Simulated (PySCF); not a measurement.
**Telling isomers of C$_{7}$H$_{5}$N apart by NMR**

[PySCF 2.14: PBE0/pcSseg-1 with gauge-including orbitals; B3LYP/pcJ-1 coupling constants (spin–dipole term left out of most H,H and C,H couplings); geometry from GFN2-xTB; averaged over atoms made equivalent by symmetry, fast rotation or ring inversion; no relativistic terms; one computed conformer; in vacuum]

Scale: ¹H and ¹³C against TMS (reference shieldings calculated alike). Multiplet labels drop J under 1 Hz and among equivalent protons, and merge close values. Unscaled 3J(H,H) run several per cent high. Where no couplings were computed, multiplicities follow the n + 1 count of equivalent neighbours, and m marks all less simple cases (inequivalent or close neighbours, rings, F or P nearby). Shifts are as computed. Against solution values, carbons near 30 ppm lie about +3 ppm off and those near 130 ppm about +5 ppm. Of 1211 compounds with measured shifts, 218 miss one by over three times the rms of a fit or turn the order of signals round; such compounds aren't used in these exercises.

(1) Tabulate the signals of `C#Cc1cccnc1`, `C#C/C=C\C=C/C#N`, `N#Cc1ccccc1` and their relative energies.

(2) What is the quickest way to tell C#Cc1cccnc1 from N#Cc1ccccc1?

(3) What is the quickest way to tell C#C/C=C\C=C/C#N from N#Cc1ccccc1?

(4) What is the quickest way to tell C#Cc1cccnc1 from C#C/C=C\C=C/C#N?

Answers

(1) 
```tsv
SMILES	carbon types	δC	δH	E rel. (kcal/mol)
C#Cc1cccnc1	2×C 5×CH	160.6, 154.8, 146.8, 127.6, 122.9, 91.3, 86.4	9.15 (s, 1H), 8.92 (d, 1H), 8.09 (d, 1H), 7.41 (m, 1H), 2.99 (s, 1H)	39.0
C#C/C=C\C=C/C#N	2×C 5×CH	154.3, 147.3, 124.8, 121.2, 106.4, 102.7, 84.3	7.80 (m, 1H), 7.47 (m, 1H), 6.13 (m, 1H), 5.41 (d, 1H), 3.55 (d, 1H)	70.4
N#Cc1ccccc1	2×C 5×CH	140.0, 137.7, 134.5, 124.5, 117.8	8.00 (m, 2H), 7.84 (m, 1H), 7.78 (m, 2H)	0.0
```

Energies are electronic energies at PBE0/pcSseg-1 on these geometries, without zero-point or thermal terms, each for the one conformer computed, which needn't be the lowest.

(2) Count the carbon signals: 7 against 5. The first has a terminal alkyne carbon (CH) at 91.3 ppm, the second an aromatic CH at 137.7 ppm. Their most deshielded carbons lie at 160.6 and 140.0 ppm. In the proton spectra the most deshielded non-exchanging signals are 9.15 (s, 1H) and 8.00 (m, 2H).

(3) Count the carbon signals: 7 against 5. The first has an alkyne carbon (C) at 84.3 ppm, the second an aromatic CH at 134.5 ppm. Their most deshielded carbons lie at 154.3 and 140.0 ppm.

(4) Both give the same number of carbon signals, with the same numbers of each carbon type, so the positions decide. The first has a terminal alkyne carbon (CH) at 91.3 ppm, the second an alkene CH at 106.4 ppm. Their most deshielded carbons lie at 160.6 and 154.3 ppm. In the proton spectra the most deshielded non-exchanging signals are 9.15 (s, 1H) and 7.80 (m, 1H).

Wall times with 13 atoms in the input: PBE0/pcSseg-1 NMR shielding (3 runs), 14 to 20 s each; B3LYP/pcJ-1 indirect spin-spin coupling, 79 s. They ran on one thread of Arm Neoverse V1 (where recorded). This isn't a like-for-like benchmark. Some hosts were shared with other jobs, which can slow a run.
